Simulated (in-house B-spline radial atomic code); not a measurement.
Inner levels of lawrencium as electrons are removed. A shift is the extra binding of the orbital against the neutral atom ([Rn] 5f14 7s2 7p1/2(1)). The density at the nucleus is averaged over the nuclear charge. Computed with a radial B-spline atomic code at the basis-set limit: Dirac-Hartree-Fock, jj configuration that fills j = l - 1/2 first, finite nuclei.

A number in brackets counts the electrons of a j subshell.

```csv
ion,configuration,shift of 4p3/2 (eV),shift of 3s1/2 (eV),shift of 3p1/2 (eV),radius of 4p3/2 (bohr),radius of 3s1/2 (bohr),radius of 3p1/2 (bohr),Σ<r²> (bohr²),change of density at nucleus (bohr⁻³)
Lr26+,[Xe] 4f14 5d3/2(4) 5d5/2(5),668.56,686.91,687.1,0.29927,0.12323,0.11496,10.349,-4816.4
Lr27+,[Xe] 4f14 5d3/2(4) 5d5/2(4),?,?,?,?,?,?,?,?
Lr28+,[Xe] 4f14 5d3/2(4) 5d5/2(3),752.39,776.27,776.87,0.29889,0.1232,0.11494,9.2609,-3289.8
Lr29+,[Xe] 4f14 5d3/2(4) 5d5/2(2),?,?,?,?,?,?,?,?
Lr30+,[Xe] 4f14 5d3/2(4) 5d5/2(1),838.41,868.33,869.38,0.29847,0.12318,0.11491,8.2317,-1668.1
Lr31+,[Xe] 4f14 5d3/2(4),882.22,915.36,916.65,0.29825,0.12317,0.1149,7.7376,-821.6
Lr32+,[Xe] 4f14 5d3/2(3),927.62,964.11,965.5,0.298,0.12315,0.11488,7.2758,126.1
Lr33+,[Xe] 4f14 5d3/2(2),973.56,1013.52,1015.03,0.29774,0.12314,0.11487,6.8259,1098.9
Lr34+,[Xe] 4f14 5d3/2(1),1020.02,1063.59,1065.22,0.29747,0.12312,0.11485,6.3873,2096.1
Lr35+,[Xe] 4f14,1067.01,1114.33,1116.08,0.29719,0.1231,0.11483,5.9596,3118.3
Lr36+,[Kr] 4d10 4f14 5s2 5p1/2(2) 5p3/2(3),1114.53,1166.18,1168.4,0.2973,0.12309,0.11482,5.5644,4370
Lr37+,[Kr] 4d10 4f14 5s2 5p1/2(2) 5p3/2(2),1162.47,1218.57,1221.27,0.29705,0.12308,0.1148,5.1772,5646.1
Lr38+,[Kr] 4d10 4f14 5s2 5p1/2(2) 5p3/2(1),1210.84,1271.51,1274.7,0.2968,0.12307,0.11478,4.7976,6946.4
Lr39+,[Kr] 4d10 4f14 5s2 5p1/2(2),1259.62,1324.99,1328.68,0.29654,0.12305,0.11476,4.4256,8271
Lr40+,[Kr] 4d10 4f14 5s2 5p1/2(1),1313.35,1383.7,1386.78,0.29611,0.12303,0.11476,4.12,5690.7
Lr41+,[Kr] 4d10 4f14 5s2,1367.54,1443,1445.46,0.29567,0.12301,0.11476,3.8204,3026.6
Lr42+,[Kr] 4d10 4f14 5s1,1422.06,1502.14,1505.65,0.29516,0.12301,0.11474,3.5323,-20014.5
Lr43+,[Kr] 4d10 4f14,1476.98,1561.8,1566.39,0.29464,0.123,0.11472,3.2493,-43627.8
Lr44+,[Kr] 4d10 4f5/2(6) 4f7/2(7),?,?,?,?,?,?,?,?
Lr45+,[Kr] 4d10 4f5/2(6) 4f7/2(6),1627.43,1746.62,1752.57,0.2922,0.12294,0.11467,3.0024,-41053.7
```

Fill in the row of Lr27+.

shift of 4p3/2 (eV): 710.2; shift of 3s1/2 (eV): 731.25; shift of 3p1/2 (eV): 731.64; radius of 4p3/2 (bohr): 0.29908; radius of 3s1/2 (bohr): 0.12321; radius of 3p1/2 (bohr): 0.11495; Σ<r²> (bohr²): 9.7972; change of density at nucleus (bohr⁻³): -4065.1.

Fill in the row of Lr29+.

shift of 4p3/2 (eV): 795.13; shift of 3s1/2 (eV): 821.97; shift of 3p1/2 (eV): 822.78; radius of 4p3/2 (bohr): 0.29868; radius of 3s1/2 (bohr): 0.12319; radius of 3p1/2 (bohr): 0.11492; Σ<r²> (bohr²): 8.7393; change of density at nucleus (bohr⁻³): -2490.8.

Fill in the row of Lr44+.

shift of 4p3/2 (eV): 1551.8; shift of 3s1/2 (eV): 1653.53; shift of 3p1/2 (eV): 1658.78; radius of 4p3/2 (bohr): 0.29342; radius of 3s1/2 (bohr): 0.12297; radius of 3p1/2 (bohr): 0.1147; Σ<r²> (bohr²): 3.1239; change of density at nucleus (bohr⁻³): -42362.

Cost: 21 timed runs behind this took 0.65 to 2 s of wall time each (median 0.99 s), on one thread (processor not recorded).
